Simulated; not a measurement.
The numbers below are computed, except where a source is named.
Dy3+, configuration [Xe] 4f9 (the NIST ground configuration). Code: a radial shooting solver on a logarithmic mesh with Libxc functionals. Model: scalar-relativistic Kohn-Sham, BLYP, spin-unpolarised, spherical densities, point nucleus.

Local quantities along the radius. ELF = 1/(1 + alpha^2) is the electron localisation function; alpha = (tau - tau_W)/tau_unif compares the Pauli kinetic energy density with that of the uniform gas; 4 pi r^2 rho is in e/bohr. tau is taken from the large components.

r (bohr),ELF,alpha,4 pi r^2 rho
0.001154,0.999,0.02411,5.923
0.001527,0.999,0.02534,9.205
0.002005,0.999,0.02742,13.91
0.002653,0.999,0.03092,20.84
0.00351,0.999,0.03660,30.38
0.004644,0.998,0.04605,42.68
0.006096,0.996,0.06190,56.73
0.008066,0.992,0.09212,71.53
0.01067,0.977,0.1537,83.39
0.01401,0.925,0.2850,88.48
0.01853,0.742,0.5901,85.70
0.02452,0.436,1.138,79.40
0.03219,0.330,1.426,80.14
0.04259,0.500,1.001,95.17
0.05635,0.716,0.6300,114.4
0.07456,0.705,0.6463,114.7
0.09787,0.443,1.122,96.03
0.1295,0.371,1.302,90.33
0.1713,0.661,0.7167,104.1
0.2249,0.715,0.6308,91.27
0.2976,0.312,1.485,53.99
0.3937,0.381,1.275,48.01
0.5168,0.713,0.6337,54.39
0.6838,0.592,0.8301,37.41
0.9047,0.326,1.438,19.27
1.197,0.471,1.060,12.33
1.571,0.638,0.7538,7.280
2.079,0.463,1.077,2.538
2.751,0.100,2.995,0.4517
3.611,0.004,15.63,0.03888
4.777,0.000,198.2,0.001120

On this mesh the ELF has minima near r = 0.032, 0.11, 0.34, 0.90 bohr, which separate the shells, and maxima near 0.065 (0.74), 0.20 (0.74), 0.52 (0.71), 1.6 (0.64).

Time and hardware: the run behind this took 0.18 s (wall time) on one thread of Arm Neoverse N1. The host was shared with other jobs, which can slow a run.
